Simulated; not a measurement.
Ar7+, configuration [He] 2s2 2p5 3s1 4f1 (not the ground configuration).

All-electron calculation, scalar-relativistic Kohn-Sham, PBE, spin-polarised, spherical densities, point nucleus; open shells are filled with parallel spins first. Program: a radial shooting solver on a logarithmic mesh with Libxc functionals.

Energy parts (eV):
part                      energy
total                 -13628.725
kinetic                13709.945
electron-nucleus      -30605.858
Hartree                 3959.738
exchange-correlation    -692.551

Orbitals (lengths in bohr, moments of r in powers of bohr; r(90%) holds 90 % of the orbital's charge):
orbital	occ.	eigenvalue (eV)	r(90%)
1s up	1	-3329.479	0.153
1s down	1	-3326.587	0.153
2s up	1	-477.4686	0.622
2s down	1	-472.2855	0.624
2p up	3	-414.6444	0.590
2p down	2	-408.8477	0.592
3s up	1	-150.3554	1.60
3p up	0	-133.0227	1.65
4s up	0	-70.8819	3.09
4f up	1	-51.9529	3.10

The highest occupied level is 4f up at -51.953 eV. The configuration is held as typed, so some empty levels lie below it. Spin moment in Bohr magnetons: 3. Summed over all electrons, <r^2> = 7.622 bohr^2, which gives a Langevin (diamagnetic) susceptibility term of -6.04 x 10^-6 cm^3/mol. The density falls to 0.001 e/bohr^3 at r = 3.29 bohr.

Time and hardware: the run behind this took 0.11 s (wall time) on one thread of Arm Neoverse V2. The host was shared, so the time is rough.
